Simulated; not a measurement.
Values are calculated unless marked as measured or tabulated.
The mean radii <r> (bohr) of the occupied orbitals of an atom or ion are listed with their occupations. Code: a radial shooting solver on a logarithmic mesh with Libxc functionals. Model: scalar-relativistic Kohn-Sham, PBEsol, spin-polarised, spherical densities, finite nucleus; Fermi nuclear charge, rms radius of each element as measured or else 0.836 A^(1/3) + 0.57 fm.

orbital  occ.      <r>
1s up       1  0.01481
1s down     1  0.01481
2s up       1  0.06224
2s down     1  0.06224
2p up       3  0.05719
2p down     3  0.05720
3s up       1   0.1605
3s down     1   0.1605
3p up       3   0.1635
3p down     3   0.1635
3d up       5   0.1484
3d down     5   0.1484
4s up       1   0.3503
4s down     1   0.3503
4p up       3   0.3752
4p down     3   0.3752
4d up       5   0.3914
4d down     5   0.3914
4f up       7   0.3971
4f down     7   0.3970
5s up       1   0.7494
5s down     1   0.7494
5p up       3   0.8467
5p down     3   0.8458
5d up       5    1.030
5d down     5    1.022
6s up       1    1.685
6s down     1    1.670
6p up       3    2.001

Name the element and its charge. Open shells, if any, are filled with parallel spins first.

Answer. Z = 87, francium, charge +4: Fr4+ in [Hg] 6p3. The 1s radius gives Z: for a bare nucleus <r> = (2 gamma + 1)/(2Z) with gamma = sqrt(1 - (Z/c)^2), 0.01463 bohr for Z = 87, and screening makes it slightly larger (0.01481 here). The occupations add up to 83, and the charge is Z minus that.

The calculation behind this took 0.38 s of wall time on one thread (processor not recorded).
